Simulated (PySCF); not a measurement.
## Which functional comes closest?

Molecule: `O=[N+]([O-])c1ccco1`, C$_{4}$H$_{3}$NO$_{3}$.

Atom-mapped SMILES (the numbers label the heavy atoms): `[O:1]=[N+:2]([O-:3])[c:4]1[cH:5][cH:6][cH:7][o:8]1`; H(Xn) means a hydrogen on atom n.

Geometry PBE0-D3(BJ)/def2-SVP throughout; GIAO in PySCF 2.14.0 with density-fitted response routines, gas phase, one conformer, non-relativistic; equivalent atoms averaged; basis pcSseg-1.

Reference values (estimated from measurements, as parent shift plus tabulated substituent increments; solution, not stated per compound (mostly CDCl3 or CCl4); Pretsch, Buehlmann, Badertscher, Structure Determination of Organic Compounds, 4th ed. (2009)): δ(H(C5)) = 7.51 ppm, δ(H(C6)) = 6.85 ppm, δ(H(C7)) = 7.89 ppm. Computed shifts are taken against TMS, calculated as an isolated molecule at each level.

How do the functionals LDA, KT2, B97-D, B97-2, wB97X-D, LC-wPBE perform against the reference? Times are CPU seconds on 1 thread of an Intel Xeon Platinum 8488C, shared host; the GGAs took longer than the global hybrids here, which isn't the general rule, and the cause wasn't traced.

Results:


```
functional                    kind  H(C5)  H(C6)  H(C7)  mean abs. error H  core-s
       LDA                     LDA   7.29   6.71   7.26               0.33      18
       KT2                     GGA   7.11   6.54   7.27               0.44      26
     B97-D                     GGA   7.15   6.54   7.23               0.44      27
     B97-2           global hybrid   7.36   6.67   7.36               0.29      17
   wB97X-D  range-separated hybrid   7.46   6.72   7.41               0.22      21
   LC-wPBE  range-separated hybrid   7.53   6.79   7.44               0.18      29
```

For 1H the closest is LC-wPBE (0.18 ppm) and the furthest KT2 (0.44 ppm). One molecule is a small sample, and vibrational and solvent effects are absent from the calculation.
